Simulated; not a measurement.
Reaction (redistribution): `BB(C)[SiH2]F` + `[CH3][GeH]([NH2])[F]` → `CB(F)[SiH2]F` + `[BH2][GeH]([CH3])[NH2]`

Program: an electronic-structure code. Geometries: PBE0-D4/def2-TZVP. ΔE: electronic, gas phase. CCSD(T)/CBS adds triple-zeta CCSD(T) − MP2 to the extrapolated MP2 energy (def2 sets, frozen cores). DFT in def2-TZVPP. B3LYP here is the variant with VWN-RPA as its local correlation; programs differ in this. For Ge outer-core shells are correlated without core-valence functions, which leaves a few kJ/mol of doubt a bond. Scalar relativity is left out up to krypton. Each species was taken in one conformer, which may not be the lowest.

| level | ΔE (kJ/mol) | difference from CCSD(T)/CBS |
| --- | --- | --- |
| r2SCAN-D4 | -19.2 | 14.4 |
| B3LYP-D4 | -26.1 | 7.5 |
| ωB97M-V | -27.9 | 5.7 |
| B2PLYP | -29.7 | 3.9 |
| PBE | -22.1 | 11.5 |
| r2SCAN | -19.3 | 14.3 |
| PBE0 | -26.3 | 7.3 |
| B3LYP | -27.5 | 6.1 |
| MP2/def2-TZVPP | -34.2 | -0.6 |
| SCS-MP2/def2-TZVPP | -35.0 | -1.4 |
| CCSD/def2-TZVPP | -36.4 | -2.8 |
| CCSD(T)/def2-TZVPP | -35.8 | -2.2 |
| MP2/def2-QZVPP | -32.3 | 1.3 |
| SCS-MP2/def2-QZVPP | -32.7 | 0.9 |
| MP2/CBS(def2) | -32.1 | 1.5 |
| CCSD/CBS(def2) | -34.3 | -0.7 |
| CCSD(T)/CBS | -33.6 | 0 |

Largest T1 diagnostic among the species: 0.013.

From PBE to PBE0 (25 % exact exchange), in def2-TZVPP and without D4, ΔE moves by −4.2 kJ/mol.

CCSD(T)/CBS has its own doubt, a few kJ/mol and more with outer-core shells, so smaller differences from it don't rank the levels.

Wall-clock times of runs on species here (10 to 12 atoms): PBE0-D4/def2-TZVPP single point (4 runs), 1.8 to 3.1 s each; B97M-V/def2-TZVPP single point (2 runs), 7.5 s each; MP2/def2-QZVPP single point (4 runs), 14 to 26 s each; CCSD(T)/def2-TZVPP single point (4 runs), 70 s to 3.3 min each. They ran on 4 threads of Arm Neoverse V1 or Intel Xeon Platinum 8488C (where recorded). Some hosts were shared, and the program was a development build.
